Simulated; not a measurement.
Reactions of `FC=CC(F)(F)F`.

Isolated molecules relaxed with PBE0-D4/def2-TZVP; ΔE leaves out vibrations. CBS: MP2 limit from def2 TZ/QZ plus the TZ coupled-cluster correction, frozen cores. This one scheme is used for every species. Double bonds are as drawn, so ΔE can hold a change between cis and trans. Functionals use def2-TZVPP. def2 core potentials past Kr. For Sn outer-core shells are correlated without core-valence functions, which leaves a few kJ/mol of doubt a bond. Each species was taken in one conformer, which may not be the lowest.

```
                                                                    reaction  PBE-D4 (kcal/mol)  PBE0-D4 (kcal/mol)  CCSD(T)/CBS(def2) (kcal/mol)
                 `F/C=C/C(F)(F)F` + SiH₄ → `F/C=C/[SiH3]` + trifluoromethane               -7.5                -7.6                          -8.1
         `F/C=C/C(F)(F)F` + `O[SiH](Cl)Cl` → `FC(F)(F)O[SiH](Cl)Cl` + `C=CF`                5.0                 4.0                           4.5
`F/C=C/C(F)(F)F` + `[CH3][SnH3]` → `[CH3][SnH2]/[CH]=C\F` + trifluoromethane               -3.8                -3.7                          -6.3
               `F/C=C/C(F)(F)F` + `FC(F)(F)S` → `FC(F)(F)SC(F)(F)F` + `C=CF`                9.4                11.1                          11.6
```

Largest T1 diagnostic: 0.013, for `FC(F)(F)SC(F)(F)F`.

Wall-clock times of runs on species here: PBE0-D4/def2-TZVP vibrational analysis (8 runs), 9 s to 2.6 min each. They ran on 2 to 4 threads of various AMD EPYC and Arm Neoverse processors (where recorded), plus one NVIDIA H100 GPU for 2 of the runs. Some shared hosts and GPUs; development build.
